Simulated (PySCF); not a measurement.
# Radial density of At (astatine, neutral)

LC-wPBE, [Xe] 4f14 5d10 6s1 6p5 7s1, high-spin 4P determinant (an excited configuration). Computed with PySCF 2.14 in aug-cc-pVTZ-PP with ECP60MDF, with a scalar-relativistic core potential. This is the valence pseudo-density: the core potential removes the inner electrons and smooths the orbitals near the nucleus.

```tsv
r (bohr)	4πr²ρ (e/bohr)	4πr²(ρα − ρβ)
0.00549	1.205e-05	0.0000
0.00924	3.079e-05	0.0000
0.0155	6.746e-05	0.0000
0.0261	0.0001145	0.0000
0.0439	0.0001702	0.0000
0.0739	0.0003355	0.0000
0.124	0.002211	0.0001
0.209	0.02826	0.0007
0.352	0.7390	0.0264
0.592	13.18	0.3163
0.995	21.23	-0.0200
1.67	6.221	1.2624
2.82	2.119	0.5873
4.74	0.4106	0.2813
7.97	0.05799	0.0571
13.4	2.291e-05	0.0000
```

Energies and moments cover only the electrons outside the core potential. Spin-orbit coupling, absent here, splits the open shell strongly. The outer electron is Rydberg-like, and this basis confines it to a smaller radius and binds it less than a complete one would.

Question: Where is the radial spin density 4πr²(ρα − ρβ) most negative, and why is it negative at all?

Answer: Around r = 0.995 bohr, down to -0.0200 e/bohr: exchange with the open shell polarises the paired shells in an unrestricted calculation.
